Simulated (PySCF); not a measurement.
Si(F)2(NCO)(OH) (CHF₂NO₂Si), SMILES O=C=N[Si](O)(F)F. Heavy atoms are numbered as in [O:1]=[C:2]=[N:3][Si:4]([OH:5])([F:6])[F:7]. Hydrogens are named by the atom that carries them.

The structure is a stationary point at PBE-D3(BJ)/def2-SVP. The structure was generated by enumeration, and PubChem lists no compound with its InChIKey, so it may never have been made. The values are those of a single conformer.

Level of theory: HF/def2-TZVP in PySCF.

ESP charges are fitted to the potential on shells at 1.4 to 2.0 van der Waals radii. Atomic charges (e), one atom of each kind:

| atom | Mulliken | IAO | meta-Löwdin | Löwdin | ESP fit |
|---|---|---|---|---|---|
| O1 | -0.37 | -0.44 | -0.42 | 0.13 | -0.41 |
| C2 | 0.67 | 0.74 | 0.69 | -0.21 | 0.71 |
| N3 | -0.53 | -0.72 | -0.63 | 0.06 | -0.54 |
| Si4 | 1.26 | 2.02 | 1.87 | 0.00 | 1.21 |
| O5 (OH) | -0.61 | [?] | -0.79 | -0.12 | -0.73 |
| F6 | -0.39 | [?] | -0.55 | -0.04 | -0.35 |
| H on O5 | 0.37 | [?] | 0.37 | 0.20 | 0.46 |

Task: What belongs in the gaps? (The exact figures need the calculation; the answer reports its results.)

Result: 
- O5 (OH), IAO: -0.84
- F6, IAO: -0.58
- H on O5, IAO: 0.39

Computed Mayer and Wiberg (Löwdin basis) orders of the bonds:
```csv
bond,Mayer,Wiberg
O1–C2,2.06,2.83
C2–N3,2.03,2.44
N3–Si4,1.06,1.29
Si4–O5,1.18,1.65
Si4–F6,1.01,1.61
Si4–F7,1.01,1.61
```
